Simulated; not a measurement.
Task: The mean radii <r> (bohr) of the occupied orbitals of an atom or ion are listed with their occupations. Method: Dirac Kohn-Sham, LB94 model potential, spin-unpolarised, spherical densities, finite nucleus; Fermi nuclear charge, rms radius of each element as measured or else 0.836 A^(1/3) + 0.57 fm; computed with a radial shooting solver on a logarithmic mesh with Libxc functionals.

orbital  occ.      <r>
1s1/2       2  0.01386
2s1/2       2  0.05740
2p1/2       2  0.04649
2p3/2       4  0.05658
3s1/2       2   0.1493
3p1/2       2   0.1402
3p3/2       4   0.1583
3d3/2       4   0.1366
3d5/2       6   0.1419
4s1/2       2   0.3248
4p1/2       2   0.3228
4p3/2       4   0.3586
4d3/2       4   0.3549
4d5/2       6   0.3655
4f5/2       6   0.3524
4f7/2       8   0.3575
5s1/2       2   0.6505
5p1/2       2   0.6688
5p3/2       4   0.7294
5d3/2       1   0.7749

Name the element and its charge. Open shells, if any, fill j = l - 1/2 first.

Result: Z = 91, protactinium, charge +22: Pa22+ in [Xe] 4f14 5d1. The 1s radius gives Z: for a bare nucleus <r> = (2 gamma + 1)/(2Z) with gamma = sqrt(1 - (Z/c)^2), 0.01371 bohr for Z = 91, and screening makes it slightly larger (0.01386 here). The occupations add up to 69, and the charge is Z minus that.

The calculation behind this needed 0.16 s (wall time) on one thread (processor not recorded).
